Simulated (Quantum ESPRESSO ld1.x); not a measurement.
Results of a calculation; reference values are marked as such.
The aim is neutral astatine in [Hg] 6p5. This ld1.x (Quantum ESPRESSO 7.5) run was made with `OMP_NUM_THREADS=1 ld1.x < ld1.in > ld1.out`. Can the result be used? Name any fault.

```
 &input
    zed=85.0,
    iswitch=1,
    rel=2,
    dft='PBE',
    config='[Hg] 6p',
    lsmall=.true.,
    prefix='ld1',
    max_out_wfc=37,
    file_charge='ld1.rho',
 /
```

Output (excerpt):

```
     Program LD1 v.7.5 starts

 %%%%%%%%%%%%%%%%%%%%%%%%%%%%%%%%%%%%%%%%%%%%%%%%%%%%%%%%%%%%%%%%%%%%%%%%%%%%%%
     Error in routine el_config (15):
     no occupancy field?
 %%%%%%%%%%%%%%%%%%%%%%%%%%%%%%%%%%%%%%%%%%%%%%%%%%%%%%%%%%%%%%%%%%%%%%%%%%%%%%

     stopping ...
```

Answer. No (refused). The line at issue: config='[Hg] 6p'. The program stops in el_config with "no occupancy field?": each term needs its occupation. The sound input gives -22927.68 hartree.
